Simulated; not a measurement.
All-electron atom: Ac7+ in [Xe] 4f14 5d10 6s1 6p3 (not the ground configuration).

Method: scalar-relativistic Kohn-Sham, PBEsol, spin-polarised, spherical densities, finite nucleus; open shells are filled with parallel spins first (spin-orbit coupling, left out, can overturn this in heavy ions); Fermi nuclear charge, rms radius 5.6697 fm; computed with a radial shooting solver on a logarithmic mesh with Libxc functionals.

Energy parts (eV):
| part | energy |
|---|---|
| total | -698613.55 |
| kinetic | 810026.17 |
| electron-nucleus | -1752094.29 |
| Hartree | 255310.79 |
| exchange-correlation | -11856.22 |

Orbitals (lengths in bohr, moments of r in powers of bohr; r(max) is where P^2 peaks; r(90%) holds 90 % of the orbital's charge):
| orbital | occ. | eigenvalue (eV) | r(90%) | r(max) |
|---|---|---|---|---|
| 1s up | 1 | -107037.6 | 0.0265 | 0.008621 |
| 1s down | 1 | -107037.4 | 0.0265 | 0.008621 |
| 2s up | 1 | -19829.95 | 0.0939 | 0.05082 |
| 2s down | 1 | -19829.84 | 0.0939 | 0.05082 |
| 2p up | 3 | -16678.53 | 0.0909 | 0.04303 |
| 2p down | 3 | -16678.38 | 0.0909 | 0.04303 |
| 3s up | 1 | -5006.582 | 0.228 | 0.1436 |
| 3s down | 1 | -5006.447 | 0.228 | 0.1436 |
| 3p up | 3 | -4123.505 | 0.238 | 0.1455 |
| 3p down | 3 | -4123.360 | 0.238 | 0.1455 |
| 3d up | 5 | -3315.016 | 0.223 | 0.1188 |
| 3d down | 5 | -3314.880 | 0.223 | 0.1188 |
| 4s up | 1 | -1304.826 | 0.483 | 0.3204 |
| 4s down | 1 | -1304.614 | 0.483 | 0.3205 |
| 4p up | 3 | -1015.760 | 0.524 | 0.3409 |
| 4p down | 3 | -1015.532 | 0.524 | 0.3409 |
| 4d up | 5 | -710.6910 | 0.559 | 0.3446 |
| 4d down | 5 | -710.4378 | 0.559 | 0.3446 |
| 4f up | 7 | -382.4147 | 0.590 | 0.3018 |
| 4f down | 7 | -382.1487 | 0.589 | 0.3018 |
| 5s up | 1 | -343.1297 | 1.01 | 0.6733 |
| 5s down | 1 | -342.5812 | 1.01 | 0.6735 |
| 5p up | 3 | -255.4530 | 1.14 | 0.7473 |
| 5p down | 3 | -254.8149 | 1.14 | 0.7475 |
| 5d up | 5 | -159.8313 | 1.38 | 0.8540 |
| 5d down | 5 | -158.6586 | 1.37 | 0.8522 |
| 6s up | 1 | -115.7840 | 2.10 | 1.424 |
| 6s down | 0 | -111.5035 | 2.09 | 1.408 |
| 6p up | 3 | -91.4858 | 2.42 | 1.639 |
| 6p down | 0 | -86.8221 | 2.43 | 1.631 |

The highest occupied level is 6p up at -91.486 eV. The configuration is held as typed, so some empty levels lie below it. The electron density at the nucleus is 5.301e+06 e/bohr^3 (large components only). The spin density at the nucleus is 1142 e/bohr^3 (1s -1, 2s 2, 3s 2, 4s 0, 5s -0, 6s 1139).

Timing: the run behind this needed 0.23 s of wall time on one thread (processor not recorded).
